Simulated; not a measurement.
Consider the redistribution: `[F][Zn][CH2]Cl` + `FC[SiH2]Br` → `F[CH2][Zn][F]` + `ClC[SiH2]Br`.

Program: an electronic-structure code. Geometries: PBE0-D4/def2-TZVP. ΔE: electronic, gas phase. CBS: MP2 limit from def2 TZ/QZ plus the TZ coupled-cluster correction, frozen cores. DFT in def2-TZVPP. For Br outer-core shells are correlated without core-valence functions, which leaves a few kJ/mol of doubt a bond. Scalar relativity is left out up to krypton. One conformer a species, not always the lowest.

`[F][Zn][CH2]Cl`:

Cartesian coordinates in Å:
```
F -2.124 1.509 -1.440
Zn -0.819 0.672 -0.632
C 0.600 -0.266 0.272
Cl -0.116 -1.550 1.296
H 1.176 0.386 0.927
H 1.284 -0.751 -0.423
```

`FC[SiH2]Br`:

Z-matrix (Å, degrees):
```
C
Si 1 1.889
F 1 1.390 2 109.1
H 1 1.095 2 111.1 3 -119.8
H 1 1.095 2 111.1 3 119.8
Br 2 2.222 1 106.6 3 180.0
H 2 1.480 1 111.0 3 61.9
H 2 1.480 1 111.0 3 -61.9
```

`F[CH2][Zn][F]`:

Cartesian coordinates in Å:
```
F -0.213 1.722 -0.139
C 0.013 0.516 0.516
Zn 0.001 -0.948 -0.763
F -0.010 -2.265 -1.916
H 0.975 0.585 1.031
H -0.767 0.389 1.271
```

`ClC[SiH2]Br`:

Z-matrix (Å, degrees):
```
C
Si 1 1.876
Cl 1 1.780 2 110.8
H 1 1.092 2 110.1 3 119.3
H 1 1.090 2 111.5 3 -120.4
Br 2 2.214 1 109.7 3 65.6
H 2 1.484 1 109.0 3 -176.3
H 2 1.479 1 110.2 3 -54.1
```

```json
{"level": "PBE0-D4", "ΔE (kcal/mol)": "0.4"}
{"level": "PBE", "ΔE (kcal/mol)": "0.5"}
{"level": "r2SCAN", "ΔE (kcal/mol)": "0.7"}
{"level": "PBE0", "ΔE (kcal/mol)": "0.8"}
{"level": "CCSD/def2-TZVPP", "ΔE (kcal/mol)": "1.0"}
{"level": "HF/def2-QZVPP", "ΔE (kcal/mol)": "2.1"}
{"level": "MP2/def2-QZVPP", "ΔE (kcal/mol)": "0.5"}
{"level": "MP2/CBS(def2)", "ΔE (kcal/mol)": "0.4"}
```

(1) What does CCSD(T)/CBS give? (An estimate is asked.)

Largest T1 diagnostic among the species: 0.016.

Results:

(1) The calculation gave: +0.8 kcal/mol. The listed levels differ from it by -0.4, -0.3, -0.1, 0.0, 0.2, 1.3, -0.3, -0.4 kcal/mol.

The D4 term adds −0.7 kcal/mol with B3LYP and −0.4 kcal/mol with PBE0; it sums over pairs of atoms, weighted by their polarisabilities, and B3LYP, whose exchange is more repulsive, gets the larger term. In def2-TZVPP, CCSD(T) changes the Hartree–Fock value by −1.2 kcal/mol (the triples alone add −0.1 kcal/mol) and MP2 by −1.5 kcal/mol.

B3LYP here is the variant with VWN-RPA as its local correlation; programs differ in this.

Wall-clock times of runs on species here (6 to 8 atoms): PBE0-D4/def2-TZVPP single point (4 runs), 2.2 to 3.2 s each on 2 to 4 threads; MP2/def2-QZVPP single point (2 runs), 15 to 17 s each on 4 threads; PBE0-D4/def2-TZVP relaxation (4 runs), 14 to 23 s each on 2 to 4 threads; PBE0-D4/def2-TZVP vibrational analysis (3 runs), 56 to 93 s each on 2 to 4 threads; CCSD(T)/def2-TZVPP single point (2 runs), 90 to 99 s each on 4 threads. The processor was Arm Neoverse V1. The hosts were shared, and the program was a development build.
